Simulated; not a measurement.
Reaction (ligand exchange at the Al–C bond): `C/C(Cl)=[CH]\[AlH2]` + `OC=S` → `[AlH2][O]C=S` + `C=C(C)Cl`

Isolated molecules relaxed with PBE0-D4/def2-TZVP; ΔE leaves out vibrations. CBS: MP2 limit from def2 TZ/QZ plus the TZ coupled-cluster correction, frozen cores. This one scheme is used for every species. DFT in def2-TZVPP. One conformer a species, not always the lowest.

`C/C(Cl)=[CH]\[AlH2]`:

Z-matrix (Å, degrees):
```
C
C 1 1.488
H 1 1.093 2 110.3
H 1 1.093 2 110.3 3 118.0
H 1 1.090 2 110.9 3 -121.0
Cl 2 1.751 1 111.7 3 -58.8
C 2 1.335 1 128.2 3 121.2
Al 7 1.934 2 125.7 1 -0.0
H 7 1.089 2 115.7 1 180.0
H 8 1.587 7 121.1 2 -0.5
H 8 1.585 7 118.3 2 179.5
```

`OC=S`:

Z-matrix (Å, degrees):
```
C
O 1 1.332
S 1 1.605 2 123.8
H 1 1.094 2 113.9 3 180.0
H 2 0.965 1 110.0 3 -180.0
```

`[AlH2][O]C=S`:

Z-matrix (Å, degrees):
```
Al
O 1 1.725
H 1 1.577 2 116.7
H 1 1.569 2 114.9 3 -180.0
C 2 1.319 1 132.6 3 -0.0
S 5 1.612 2 125.1 1 180.0
H 5 1.097 2 114.2 1 0.0
```

`C=C(C)Cl`:

Cartesian coordinates in Å:
```
C -1.257 -0.326 -0.537
C -0.337 0.142 0.292
C 1.135 0.090 0.096
Cl -0.821 0.905 1.779
H -2.314 -0.251 -0.323
H -0.950 -0.800 -1.462
H 1.558 1.098 0.094
H 1.612 -0.461 0.910
H 1.374 -0.397 -0.850
```

Question: Is it downhill or uphill in electronic energy at CCSD(T)/CBS, and by how much? (Best estimate.)

Answer: the program gave: Downhill: ΔE = -1.27 eV.

Question: What do these levels give: PBE0-D4, ωB97X-V, ωB97M-V, B2PLYP, PBE, PBE0, MP2/def2-TZVPP, SCS-MP2/def2-TZVPP, CCSD/def2-TZVPP, CCSD(T)/def2-TZVPP, SCS-MP2/def2-QZVPP, MP2/CBS(def2)? (Best estimate.)

Answer: The calculation gave: PBE0-D4 -1.16, ωB97X-V -1.26, ωB97M-V -1.25, B2PLYP -1.31, PBE -1.12, PBE0 -1.18, MP2/def2-TZVPP -1.27, SCS-MP2/def2-TZVPP -1.31, CCSD/def2-TZVPP -1.31, CCSD(T)/def2-TZVPP -1.27, SCS-MP2/def2-QZVPP -1.32, MP2/CBS(def2) -1.27 eV.

Largest T1 diagnostic among the species: 0.018.

From PBE to PBE0 (25 % exact exchange), in def2-TZVPP and without D4, ΔE moves by −0.06 eV. The D4 term adds +0.03 eV with B3LYP and +0.02 eV with PBE0; it sums over pairs of atoms, weighted by their polarisabilities, and B3LYP, whose exchange is more repulsive, gets the larger term.

B3LYP here is the variant with VWN-RPA as its local correlation; programs differ in this.

Wall-clock times of runs on species here (5 to 11 atoms): PBE0-D4/def2-TZVPP single point (4 runs), 1.1 to 3.1 s each on 2 to 4 threads; wB97X-V/def2-TZVPP single point (4 runs), 2.6 to 8.5 s each on 2 to 4 threads; wB97M-V/def2-TZVPP single point (4 runs), 3.5 to 12 s each on 2 to 4 threads; PBE0-D4/def2-TZVP relaxation (4 runs), 11 to 24 s each on 2 to 4 threads; CCSD(T)/def2-TZVPP single point (4 runs), 5 s to 2.2 min each on 2 to 4 threads; CCSD(T)/def2-QZVPP single point, 38 s on 2 threads. They ran on various AMD EPYC, Arm Neoverse and Intel Xeon processors. The hosts were shared, so the times are rough. The program was a development build.
